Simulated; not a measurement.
Results of a calculation; reference values are marked as such.
Initial-state core-level shifts of the radon ion Rn2+ when its valence configuration changes from [Hg] 6p4. Code: a radial shooting solver on a logarithmic mesh with Libxc functionals. Model: scalar-relativistic Kohn-Sham, LDA (Slater exchange, Perdew-Wang correlation), spin-unpolarised, spherical densities, point nucleus. Shifts are changes of the shell-averaged eigenvalues in eV (positive: less bound).

valence	2p	4p	5s	5p
[Xe] 4f14 5d9 6s2 6p5	-7.744	-7.303	-6.524	-6.097
[Xe] 4f14 5d9.5 6s2 6p4.5	-3.859	-3.646	-3.267	-3.056
[Xe] 4f13 5d10 6s2 6p5	-26.000	-23.365	-11.820	-10.030
[Xe] 4f14 5d10 6s1 6p5	-1.776	-1.795	-1.739	-1.708
[Xe] 4f14 5d10 6p6	-3.512	-3.552	-3.438	-3.374
[Xe] 4f13 5d10 6s1 6p6	-27.735	-25.119	-13.511	-11.688
[Xe] 4f14 5d10 6s1.5 6p4.5	-0.894	-0.903	-0.875	-0.859
[Xe] 4f13 5d10 6s1.5 6p5.5	-26.872	-24.246	-12.670	-10.864

Run times: 9 timed runs behind this took 0.21 to 0.23 s of wall time each (median 0.23 s), on one thread of Arm Neoverse N1. The hosts were shared, so the times are rough.
